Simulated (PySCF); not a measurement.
## ¹⁷O chemical shifts

Theoretical values (PySCF): shieldings: GIAO PBE0/pcSseg-1, coordinates at the GFN2-xTB level. A single conformation, averaged over atoms made equivalent by symmetry, fast rotation or ring inversion, no relativistic terms, no solvent.

Shieldings were converted by a linear fit to measured shifts: ¹⁷O: δ = 266.70 − 0.911σ (rms 10.7 ppm, 155 shifts, 12.2 ppm with the 3 outliers that the fit left out vs liquid water, solution or neat liquid). A few per cent of atoms miss by over 2 rms, more outside the fitted compound classes.

(1) Give the ¹⁷O shifts of `CO[C@@H](C)[Si@H](Cl)C(C)=O`, `O=CO[Si@@H](Cl)C1=C(Cl)CC1`, `FC(F)(F)O[C@@]1(F)C=CCO1`.

(2) Order these by ¹⁷O shift, lowest first.
A. C#C[C@H](C=O)C(Cl)Cl
B. C=C/C(=C\Cl)C(=O)Cl
C. N#Cc1ccccc(=O)c1
D. C/C(F)=C\C(=O)N(C)C

Results:

(1) 
```csv
compound,environment,δ (ppm)
[CH3:1][O:2][C@@H:3]([CH3:4])[Si@H:5]([Cl:6])[C:7]([CH3:8])=[O:9],O9: carbonyl oxygen,719.4
[CH3:1][O:2][C@@H:3]([CH3:4])[Si@H:5]([Cl:6])[C:7]([CH3:8])=[O:9],O2: ether oxygen,-15.0
[O:1]=[CH:2][O:3][Si@@H:4]([Cl:5])[C:6]1=[C:7]([Cl:8])[CH2:9][CH2:10]1,O1: carbonyl oxygen,385.5
[O:1]=[CH:2][O:3][Si@@H:4]([Cl:5])[C:6]1=[C:7]([Cl:8])[CH2:9][CH2:10]1,"O3: oxygen bonded to C, Si",163.9
[F:1][C:2]([F:3])([F:4])[O:5][C@@:6]1([F:7])[CH:8]=[CH:9][CH2:10][O:11]1,O5: ether oxygen,132.2
[F:1][C:2]([F:3])([F:4])[O:5][C@@:6]1([F:7])[CH:8]=[CH:9][CH2:10][O:11]1,O11: ether oxygen,67.8
```

(2) D (315.2 ppm, amide-type carbonyl oxygen), B (490.3 ppm, carbonyl oxygen), C (545.9 ppm, carbonyl oxygen), A (589.7 ppm, aldehyde oxygen).

Run times: 7 timed runs behind this (PBE0/pcSseg-1 NMR shielding; inputs of 12 to 20 atoms) took 18 s to 2.2 min of wall time each (median 33 s), on one thread of various Arm Neoverse and Intel Xeon processors (where recorded). Some hosts were shared with other jobs, which can slow a run.
